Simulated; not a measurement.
The gradient vanishes at this geometry of [Ge(OH)3]+ (point group C3h).

```xyz
7

Ge     0.0000     0.0000     0.0000
O     -0.8344     0.0000     1.4754
H     -1.8085     0.0000     1.4340
O     -0.8605     0.0000    -1.4603
H     -0.3376     0.0000    -2.2833
O      1.6949     0.0000    -0.0151
H      2.1462     0.0000     0.8493
```
Charge +1, spin multiplicity 1.

### Question
A frequency calculation with frozen-core MP2/def2-TZVP, restricted follows. What does it show?

### Answer
Minimum. Modes (cm⁻¹): 217, 217, 219, 376, 408, 408, 771, 854, 854, 910, 951, 951, 3720, 3720, 3730.
